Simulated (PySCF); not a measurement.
Al(OH)3(SH2) (AlH₅O₃S), SMILES S.[OH][Al]([OH])[OH] (of its parts, which are bonded in the computed structure), neutral, multiplicity 1.

The structure is a stationary point at B3LYP-D3(BJ)/def2-SVP. The structure was generated by enumeration; whether it is a known compound was not checked. Other conformers were not sampled.

Two levels are set side by side: TDDFT-PBE/def2-SVPD (PySCF) and TDDFT-M06-2X/def2-SVPD (PySCF). Vertical, same geometry. The lowest singlet is HOMO→LUMO 98 % with PBE and HOMO→LUMO+1 66 % with the other functional; states are paired by order. Differences are taken from unrounded values.

```
quantity                              TDDFT-M06-2X
------------------------------------  ------------
lowest singlet excitation (eV)                6.79
lowest triplet excitation (TDA) (eV)          6.48
```

**Question.** What does TDDFT-PBE give, and how far is it from TDDFT-M06-2X? (Estimate from the structure and the level; the computed values follow.)

**Answer.** 
| quantity | TDDFT-PBE | TDDFT-PBE minus TDDFT-M06-2X |
|---|---|---|
| lowest singlet excitation (eV) | 5.50 | -1.28 |
| lowest triplet excitation (TDA) (eV) | 5.39 | -1.09 |

A lower first singlet is the usual sign of a functional without exact exchange. Differences between two approximate levels are no errors against the true value.

Rough cost on one machine, each run with all the roots and properties that it gave: TDDFT-M06-2X against TDDFT-PBE about 10 times.
